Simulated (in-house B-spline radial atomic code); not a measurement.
A calculation on Np³⁺: its settings, and results tabulated from the run. Level of theory: scalar-relativistic (X2C) revTPSS, spin-polarised, spherical fractional occupations, Fermi nucleus of rms radius 5.74355 fm; calculated with a radial B-spline atomic code at the basis-set limit.

Command:
```bash
python run_scf.py task.json out
```
Settings (nuclear radius in fm, mass in u):
```
Z                93
configuration    [Rn] 5f4
hamiltonian      x2c
method           revtpss,revtpss
spin_polarised   True
nucleus          fermi
rms_radius       5.74355
atomic_mass      237.04817
speed_of_light   137.035999084
```

Output (hartree, bohr):
```
 radial grid: 77 intervals, B-splines of order 8, outer radius 51.8919 bohr

 iter        energy (Eh)    residual
    1      -28772.549721    1.51e-01
    2      -28772.554468    2.43e-03
    3      -28772.554525    7.43e-04
    4      -28772.554527    3.37e-04
    5      -28772.554527    5.39e-05
    6      -28772.554527    1.97e-05
    7      -28772.554527    3.47e-06
    8      -28772.554527    2.06e-06
    9      -28772.554527    1.21e-06
   10      -28772.554527    1.84e-07

 total energy                    -28772.55453
 kinetic                           35444.0845
 electron-nucleus                 -74400.9320
 Hartree                           10675.9520
 exchange-correlation               -491.6591

 orbital      occ     eigenvalue          <r>       <r^2>       <1/r>       r_max
 1s up      1.000     -4357.7844     0.012486 0.000225842     144.956    0.006885
 1s down    1.000     -4357.7844     0.012486 0.000225842     144.956    0.006885
 2s up      1.000      -818.4620    0.0553531  0.00370524     34.7341     0.04727
 2s down    1.000      -818.4620     0.055353  0.00370523     34.7342     0.04727
 2p up      3.000      -683.4382    0.0518283  0.00331112     25.1391     0.03981
 2p down    3.000      -683.4380    0.0518282   0.0033111     25.1392     0.03981
 3s up      1.000      -208.1479     0.144786   0.0241554     12.2263      0.1347
 3s down    1.000      -208.1351     0.144781   0.0241539      12.227      0.1347
 3p up      3.000      -170.5508     0.148714   0.0257846     9.72844      0.1369
 3p down    3.000      -170.5370     0.148708   0.0257828     9.72892      0.1369
 3d up      5.000      -135.9546     0.136414   0.0217585     8.77999      0.1124
 3d down    5.000      -135.9434     0.136407   0.0217564      8.7804      0.1124
 4s up      1.000       -54.0875     0.314638    0.111897     5.12742      0.3001
 4s down    1.000       -54.0785     0.314664    0.111913     5.12655      0.3001
 4p up      3.000       -41.7176     0.337845    0.129777     4.25262      0.3196
 4p down    3.000       -41.7102     0.337862    0.129786      4.2521      0.3196
 4d up      5.000       -28.7184     0.352136    0.142767     3.77294      0.3239
 4d down    5.000       -28.7100      0.35213    0.142751     3.77268      0.3239
 5s up      1.000       -12.7703     0.655112    0.479774     2.23963      0.6227
 5s down    1.000       -12.7324     0.654059    0.478225     2.24454      0.6222
 5p up      3.000        -8.9139     0.734436    0.605375     1.87029       0.689
 5p down    3.000        -8.8586     0.732611    0.602438     1.87638      0.6879
 4f up      7.000       -15.3792     0.347753    0.141469     3.41557      0.2806
 4f down    7.000       -15.3647     0.347685    0.141382     3.41572      0.2807
 5d up      5.000        -4.7105     0.864314    0.848452     1.53561      0.7806
 5d down    5.000        -4.6301     0.861513    0.843584     1.54275      0.7779
 6s up      1.000        -2.7081      1.43506     2.29598    0.939324       1.323
 6s down    1.000        -2.6196      1.44658     2.33443    0.930326       1.327
 6p up      3.000        -1.7566      1.72921     3.34482    0.749098       1.561
 6p down    3.000        -1.6873       1.7516     3.43428    0.737458       1.571
 5f up      4.000        -1.0210      1.33755     2.15838    0.987222        1.02

 Slater integrals (Eh)
   F0(6p up,6p up)               0.520111
   F2(6p up,6p up)               0.285917
   F0(6p up,6p down)             0.516834
   F2(6p up,6p down)             0.284091
   F0(6p up,5f up)               0.573080
   F2(6p up,5f up)               0.265323
   G2(6p up,5f up)               0.187524
   G4(6p up,5f up)               0.137149
   F0(6p down,6p down)           0.513629
   F2(6p down,6p down)           0.282363
   F0(6p down,5f up)             0.568230
   F2(6p down,5f up)             0.261881
   F0(5f up,5f up)               0.680862
   F2(5f up,5f up)               0.336998
   F4(5f up,5f up)               0.218771
   F6(5f up,5f up)               0.160050
```

Cost of the run: 0.65 s on 1 thread of Arm Neoverse V2, with other jobs on the host.

One-electron X2C: radii and densities carry no picture-change correction, so inner-shell <1/r> comes out high (for 1s by about 2 % at Z = 33, 5 % at 54, 10 % at 75, 30 % at 118) and <r> low.
